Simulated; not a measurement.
All-electron atom: Cu+ in [Ar] 3d10 (the NIST ground configuration).

Calculated with a radial shooting solver on a logarithmic mesh with Libxc functionals: non-relativistic Kohn-Sham, BLYP, spin-unpolarised, spherical densities, point nucleus.

Energy parts (hartree):
| part | energy |
|---|---|
| total | -1640.34740 |
| kinetic | 1639.24830 |
| electron-nucleus | -3917.53776 |
| Hartree | 705.05052 |
| exchange-correlation | -67.10846 |

Orbitals (lengths in bohr, moments of r in powers of bohr; r(max) is where P^2 peaks):
| orbital | occ. | eigenvalue (hartree) | r(max) | <r> |
|---|---|---|---|---|
| 1s | 2 | -321.8406 | 0.03488 | 0.05290 |
| 2s | 2 | -38.53119 | 0.1998 | 0.2387 |
| 2p | 6 | -33.82808 | 0.1594 | 0.2078 |
| 3s | 2 | -4.38705 | 0.6218 | 0.7231 |
| 3p | 6 | -2.92689 | 0.6229 | 0.7550 |
| 3d | 10 | -0.50766 | 0.6006 | 1.012 |
| 4s | 0 | -0.43401 | 2.173 | 2.635 |
| 4p | 0 | -0.24523 | 2.819 | 3.460 |

The highest occupied level is 3d at -13.814 eV. For comparison, the ionisation energy in NIST's Atomic Spectra Database is 20.292 eV (measured). In exact Kohn-Sham theory the highest level is minus the ionisation energy, but local and semilocal functionals leave it too shallow, through self-interaction and a potential that decays too fast; potentials with the right tail come closer. Summed over all electrons, <r^2> = 19.89 bohr^2, which gives a Langevin (diamagnetic) susceptibility term of -15.8 x 10^-6 cm^3/mol. Virial ratio -V/T = 2.00067. The electron density at the nucleus is 1.664e+04 e/bohr^3.

Timing: the calculation behind this needed 0.08 s of wall time on one thread (processor not recorded).
